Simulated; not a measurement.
All-electron atom: Mg I in [Ne] 3s2. Method: scalar-relativistic Kohn-Sham, PBEsol, spin-unpolarised, spherical densities, finite nucleus; Fermi nuclear charge, rms radius 3.057 fm; computed with a radial shooting solver on a logarithmic mesh with Libxc functionals.

Radial electron density D(r) = 4 pi r^2 rho(r):

| r (bohr) | D(r) (e/bohr) |
|---|---|
| 0.01003 | 1.105 |
| 0.01285 | 1.693 |
| 0.01647 | 2.544 |
| 0.02111 | 3.731 |
| 0.02727 | 5.364 |
| 0.03494 | 7.323 |
| 0.04478 | 9.503 |
| 0.05738 | 11.57 |
| 0.07353 | 13.00 |
| 0.09423 | 13.26 |
| 0.1207 | 12.08 |
| 0.156 | 9.850 |
| 0.1999 | 7.921 |
| 0.2561 | 7.490 |
| 0.3282 | 8.790 |
| 0.4206 | 10.56 |
| 0.539 | 10.96 |
| 0.6907 | 9.127 |
| 0.8922 | 5.798 |
| 1.143 | 2.872 |
| 1.465 | 1.251 |
| 1.878 | 0.7732 |
| 2.406 | 0.7424 |
| 3.083 | 0.6472 |
| 3.951 | 0.4010 |
| 5.104 | 0.1558 |
| 6.54 | 0.03860 |
| 8.381 | 0.005493 |
| 10.74 | 0.0003880 |

D(r) has 3 maxima, at r = 0.0870, 0.502, 2.29 bohr, and minima at 0.240, 2.19 bohr, inside which lie 2.21, 10.44 electrons.

Run time: the run behind this needed 0.07 s (wall time) on one thread (processor not recorded).
